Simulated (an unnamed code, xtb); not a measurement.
Molecule: C2H3, charge 1, multiplicity 1. It need not be the lowest isomer of its formula. SMILES: [CH][CH+].[H]
Structure (B3LYP-D3(BJ)/def2-TZVP (unnamed code) minimum search):
```xyz
5

C     -0.6093    -0.0715    -0.0082
C      0.6086    -0.0774     0.0055
H     -1.6878    -0.0752    -0.0204
H      1.6870    -0.0915     0.0174
H      0.0049     1.0601     0.0193
```
Charge +1, spin multiplicity 1.

Harmonic wavenumbers from GFN2-xTB (xtb, at its own minimum), cm⁻¹: 225, 626, 859, 870, 877, 1920, 2143, 3095, 3181.

Give the harmonic wavenumbers at B3LYP-D3(BJ)/def2-TZVP (unnamed code, finite differences of forces, unscaled).

468, 649, 772, 920, 1208, 1987, 2311, 3263, 3370 cm⁻¹. Zero-point energy 21.4 kcal/mol.

From these and the geometry, give the ideal-gas thermochemistry at 298.15 K and 1 atm (rigid rotor, harmonic oscillator).

Point group C2v, rotational symmetry number 2. Rotational constants 403.9, 34.5, 31.78 GHz. S(trans) 35.82, S(rot) 15.86, S(vib) 1.52, S(elec, spin only) 0.00, S 53.2 cal/(mol K). H(298) - H(0) 2.71 kcal/mol; G - E(el) 8.2 kcal/mol.
